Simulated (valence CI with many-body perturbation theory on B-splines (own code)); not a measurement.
Results of a calculation; reference values are marked as such.
# Level structure of No XCVII

Method: configuration interaction combined with many-body perturbation theory (CI+MBPT): four valence electrons over a frozen Dirac-Fock core [He], a basis of 11 s, 11 p, 10 d, 8 f, 5 g, 2 h functions for each j, with the one-electron correlation potential Σ1, the two-electron term Σ2, the three-electron term Σ3, Breit, model QED; selected CI, second order for the rest, scaled by the run's own slope (own B-spline code, finite nucleus).

The last digits are not significant, and no measured levels were compared; by estimate large intervals hold to a few tenths of a per cent, small ones and those within an open d or f shell to about a per cent. Among the levels kept, up to 1000 cm⁻¹ of a level comes from second order outside the variational space, and about a tenth of that is noise between levels of different J, which matters for small intervals.

Levels 1 to 45 of 164, with energies above the lowest level, (2s^2 2p1/2^2) J=0. "Leading %" is the weight of the configuration and term that name the level; weights of strongly mixed levels are sums over their largest components and can fall short, so below about 35 % the name and the second component can differ from the true leading terms, or belong to a minority configuration. In the jj column 3d3/2^4 stands for four electrons in 3d with j = 3/2.

| No. | Configuration | Term | J | E (× 10³ cm⁻¹) | Leading % | g | Second component | Leading jj |
| --- | --- | --- | --- | --- | --- | --- | --- | --- |
| 1 | 2s2 2p2 | 3P | 0 | 0.00 | 67 |  | 33 % 2s2 2p2 1S | 2s^2 2p1/2^2 (100 %) |
| 2 | 2s2 2p2 | 3P | 1 | 54361 | 100 | 1.439 |  | 2s^2 2p1/2 2p3/2 (100 %) |
| 3 | 2s2 2p2 | 1D | 2 | 54469 | 66 | 1.088 | 34 % 2s2 2p2 3P | 2s^2 2p1/2 2p3/2 (100 %) |
| 4 | 2s 2p3 | 3P° | 2 | 58583 | 50 | 1.430 | 23 % 2s 2p3 5S° | 2s 2p1/2^2 2p3/2 (100 %) |
| 5 | 2s 2p3 | 1P° | 1 | 59722 | 32 | 1.098 | 29 % 2s 2p3 3D° | 2s 2p1/2^2 2p3/2 (100 %) |
| 6 | 2s2 2p2 | 3P | 2 | 109460 | 66 | 1.260 | 34 % 2s2 2p2 1D | 2s^2 2p3/2^2 (99 %) |
| 7 | 2s2 2p2 | 1S | 0 | 110300 | 67 |  | 33 % 2s2 2p2 3P | 2s^2 2p3/2^2 (99 %) |
| 8 | 2s 2p3 | 5S° | 2 | 112700 | 51 | 1.515 | 46 % 2s 2p3 3D° | 2s 2p1/2 2p3/2^2 (100 %) |
| 9 | 2s 2p3 | 3D° | 3 | 113050 | 100 | 1.250 |  | 2s 2p1/2 2p3/2^2 (100 %) |
| 10 | 2s 2p3 | 3P° | 0 | 114060 | 100 |  |  | 2s 2p1/2 2p3/2^2 (100 %) |
| 11 | 2s 2p3 | 3S° | 1 | 114340 | 54 | 1.278 | 44 % 2s 2p3 3D° | 2s 2p1/2 2p3/2^2 (100 %) |
| 12 | 2s 2p3 | 1D° | 2 | 114340 | 74 | 1.004 | 21 % 2s 2p3 3D° | 2s 2p1/2 2p3/2^2 (100 %) |
| 13 | 2s 2p3 | 3P° | 1 | 114410 | 65 | 1.229 | 33 % 2s 2p3 1P° | 2s 2p1/2 2p3/2^2 (100 %) |
| 14 | 2p4 | 3P | 2 | 118810 | 67 | 1.265 | 33 % 2p4 1D | 2p1/2^2 2p3/2^2 (99 %) |
| 15 | 2p4 | 1S | 0 | 119650 | 66 |  | 34 % 2p4 3P | 2p1/2^2 2p3/2^2 (99 %) |
| 16 | 2s 2p3 | 3P° | 2 | 168620 | 50 | 1.412 | 21 % 2s 2p3 5S° | 2s 2p3/2^3 (100 %) |
| 17 | 2s 2p3 | 1P° | 1 | 169760 | 34 | 1.110 | 27 % 2s 2p3 3D° | 2s 2p3/2^3 (100 %) |
| 18 | 2p4 | 3P | 1 | 173590 | 100 | 1.439 |  | 2p1/2 2p3/2^3 (100 %) |
| 19 | 2p4 | 1D | 2 | 173700 | 67 | 1.084 | 33 % 2p4 3P | 2p1/2 2p3/2^3 (100 %) |
| 20 | 2s2 2p 3s | 3P° | 0 | 187850 | 100 |  |  | 2s^2 2p1/2 3s (100 %) |
| 21 | 2s2 2p 3s | 3P° | 1 | 187870 | 67 | 1.257 | 33 % 2s2 2p 3s 1P° | 2s^2 2p1/2 3s (100 %) |
| 22 | 2s2 2p 3p | 3D | 1 | 189010 | 74 | 0.589 | 22 % 2s2 2p 3p 1P | 2s^2 2p1/2 3p1/2 (100 %) |
| 23 | 2s2 2p 3p | 3P | 0 | 189770 | 66 |  | 33 % 2s2 2p 3p 1S | 2s^2 2p1/2 3p1/2 (99 %) |
| 24 | 2s 2p2 3s | 5P | 1 | 191830 | 38 | 1.938 | 33 % 2s 2p2 3s 3S | 2s 2p1/2^2 3s (100 %) |
| 25 | 2s 2p2 3s | 3P | 0 | 192400 | 66 |  | 32 % 2s 2p2 3s 1S | 2s 2p1/2^2 3s (99 %) |
| 26 | 2s 2p2 3p | 3P° | 1 | 193130 | 33 | 1.270 | 19 % 2s 2p2 3p 5D° | 2s 2p1/2^2 3p1/2 (100 %) |
| 27 | 2s 2p2 3p | 3P° | 0 | 193170 | 54 |  | 38 % 2s 2p2 3p 5D° | 2s 2p1/2^2 3p1/2 (100 %) |
| 28 | 2s2 2p 3p | 3D | 2 | 205390 | 51 | 1.116 | 33 % 2s2 2p 3p 1D | 2s^2 2p1/2 3p3/2 (100 %) |
| 29 | 2s2 2p 3p | 3P | 1 | 205410 | 50 | 1.489 | 30 % 2s2 2p 3p 3S | 2s^2 2p1/2 3p3/2 (100 %) |
| 30 | 2s2 2p 3d | 3F° | 2 | 206170 | 75 | 0.715 | 20 % 2s2 2p 3d 1D° | 2s^2 2p1/2 3d3/2 (100 %) |
| 31 | 2s2 2p 3d | 3D° | 1 | 206400 | 50 | 0.821 | 33 % 2s2 2p 3d 1P° | 2s^2 2p1/2 3d3/2 (100 %) |
| 32 | 2s 2p2 3p | 3P° | 2 | 209370 | 37 | 1.447 | 16 % 2s 2p2 3p 5P° | 2s 2p1/2^2 3p3/2 (95 %) |
| 33 | 2s 2p2 3p | 3D° | 1 | 209500 | 29 | 1.148 | 22 % 2s 2p2 3p 1P° | 2s 2p1/2^2 3p3/2 (100 %) |
| 34 | 2s2 2p 3d | 3F° | 3 | 209910 | 45 | 1.069 | 33 % 2s2 2p 3d 1F° | 2s^2 2p1/2 3d5/2 (100 %) |
| 35 | 2s2 2p 3d | 3P° | 2 | 209930 | 45 | 1.284 | 34 % 2s2 2p 3d 3D° | 2s^2 2p1/2 3d5/2 (95 %) |
| 36 | 2s 2p2 3d | 3D | 1 | 210190 | 49 | 0.480 | 32 % 2s 2p2 3d 5F | 2s 2p1/2^2 3d3/2 (100 %) |
| 37 | 2s 2p2 3d | 3D | 2 | 210220 | 30 | 1.060 | 16 % 2s 2p2 3d 3F | 2s 2p1/2^2 3d3/2 (100 %) |
| 38 | 2s 2p2 3d | 3D | 3 | 213820 | 40 | 1.296 | 15 % 2s 2p2 3d 5D | 2s 2p1/2^2 3d5/2 (100 %) |
| 39 | 2s 2p2 3d | 3D | 2 | 214010 | 27 | 1.043 | 23 % 2s 2p2 3d 3F | 2s 2p1/2^2 3d5/2 (100 %) |
| 40 | 2p4 | 3P | 0 | 229260 | 66 |  | 34 % 2p4 1S | 2p3/2^4 (100 %) |
| 41 | 2s2 2p 3s | 3P° | 2 | 243230 | 99 | 1.436 |  | 2s^2 2p3/2 3s (99 %) |
| 42 | 2s2 2p 3s | 1P° | 1 | 243350 | 66 | 1.087 | 33 % 2s2 2p 3s 3P° | 2s^2 2p3/2 3s (99 %) |
| 43 | 2s2 2p 3p | 3D | 2 | 244680 | 48 | 1.105 | 33 % 2s2 2p 3p 1D | 2s^2 2p3/2 3p1/2 (98 %) |
| 44 | 2s2 2p 3p | 3P | 1 | 244680 | 49 | 1.419 | 28 % 2s2 2p 3p 3S | 2s^2 2p3/2 3p1/2 (98 %) |
| 45 | 2s 2p2 3s | 5P | 2 | 246030 | 83 | 1.683 | 8 % 2s 2p2 3s 3P | 2s 2p1/2 2p3/2 3s (99 %) |

The ionisation energy to 2s2 2p 2P°_1/2 of the next ion comes out as 40497 eV (NIST: 40500 ± 400 eV (theoretical)). All 164 levels together are meant to be complete up to 280440 × 10³ cm⁻¹.

The run behind this took 1.7 min of wall time on one thread of Arm Neoverse V1. The host was shared with other jobs.
